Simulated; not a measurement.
`O=C=[N][SnH3]`, 7 atoms. Charge 0, multiplicity 1. Correlated methods include outer-core shells of Sn, which these sets cover unevenly. Sn takes the def2 core potential. All runs use 4 threads of an Arm Neoverse V2 on a shared host. Correlated methods freeze the cores. Open-shell runs search over several starts.

(1) How many basis functions does each run have, and how long does it take? RKS ωB97M-V/def2-QZVPP energy; UKS B3LYP-D4/def2-TZVPP energy of the cation; RKS PBE0-D4/def2-TZVP frequencies; RKS SPW92 (LDA)/def2-TZVPP energy; RKS B97M-V/def2-TZVPP energy; RHF-MP2/def2-QZVPP energy; UKS PBE0-D4/def2-TZVPP energy of the cation; UKS ωB97X-V/def2-TZVPP energy of the cation; UKS r2SCAN-D4/def2-TZVPP energy of the cation; UKS B2PLYP (frozen core)/def2-TZVPP energy of the cation; RKS ωB97M-V/def2-SVP energy; RKS PBE0-D4/def2-TZVP relaxation (8 steps). (An estimate is asked.)

Results:

(1) The program gave: Other jobs shared the machine, so times are rough.

```csv
level,job,functions,wall time,peak host memory (GiB)
RKS SPW92 (LDA)/def2-TZVPP,energy,185,0.65 s,0.19
RKS ωB97M-V/def2-SVP,energy,83,2.8 s,0.36
RKS B97M-V/def2-TZVPP,energy,185,3.9 s,0.26
RHF-MP2/def2-QZVPP,energy,343,7 s,1.3
UKS PBE0-D4/def2-TZVPP,energy of the cation,185,8 s,0.68
RKS ωB97M-V/def2-QZVPP,energy,343,8.5 s,1
UKS B3LYP-D4/def2-TZVPP,energy of the cation,185,9 s,0.67
UKS B2PLYP (frozen core)/def2-TZVPP,energy of the cation,185,14 s,0.65
UKS r2SCAN-D4/def2-TZVPP,energy of the cation,185,14 s,0.5
RKS PBE0-D4/def2-TZVP,relaxation (8 steps),161,15 s,0.34
UKS ωB97X-V/def2-TZVPP,energy of the cation,185,20 s,0.88
RKS PBE0-D4/def2-TZVP,frequencies,161,49 s,0.36
```

B3LYP here is the variant with VWN-RPA as its local correlation; programs differ in this.
